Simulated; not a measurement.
Species: neutral seaborgium. Configuration: [Rn] 5f14 6d4 7s2. All-electron calculation, scalar-relativistic Kohn-Sham, PBEsol, spin-polarised, spherical densities, finite nucleus; open shells are filled with parallel spins first (spin-orbit coupling, left out, can overturn this in heavy ions); Fermi nuclear charge, rms radius 5.97 fm (estimated from 0.836 A^(1/3) + 0.57 fm); hard spherical wall at 5 bohr. Program: a radial shooting solver on a logarithmic mesh with Libxc functionals.

Radial electron density D(r) = 4 pi r^2 rho(r):

r (bohr)   D(r) (e/bohr)   spin D(r)
0.0005473          24.51  -0.0000419
0.0007358          34.62  -0.0000586
0.0009893          48.04  -0.0000805
0.00133            65.23   -0.000108
0.001774           85.57   -0.000141
0.002385           109.2   -0.000180
0.003207           132.9   -0.000227
0.004311           152.4   -0.000294
0.00575            161.8   -0.000409
0.007731           158.4   -0.000646
0.01039            145.6    -0.00108
0.01397            138.3    -0.00154
0.01879            155.3   -0.000888
0.02506            193.4     0.00435
0.03369            218.0      0.0215
0.04529            196.5      0.0560
0.0609             172.5      0.0920
0.08122            200.2      0.0806
0.1092             208.9     0.00404
0.1468             153.4    -0.00490
0.1974             153.4       0.126
0.2633             155.0      0.0959
0.354              85.46     0.00913
0.4759             62.62       0.295
0.6398             58.37       0.155
0.8534             36.32     -0.0785
1.147              20.04       0.934
1.543              9.994        2.14
2.074              4.738        2.10
2.766              2.461        1.22
3.719             0.7761       0.340

D(r) has 5 maxima, at r = 0.00618, 0.0340, 0.0976, 0.232, 0.537 bohr, and minima at 0.0135, 0.0604, 0.168, 0.457 bohr, inside which lie 1.79, 10.62, 30.27, 63.11 electrons.

Timing: the calculation behind this took 0.34 s on one thread (processor not recorded).
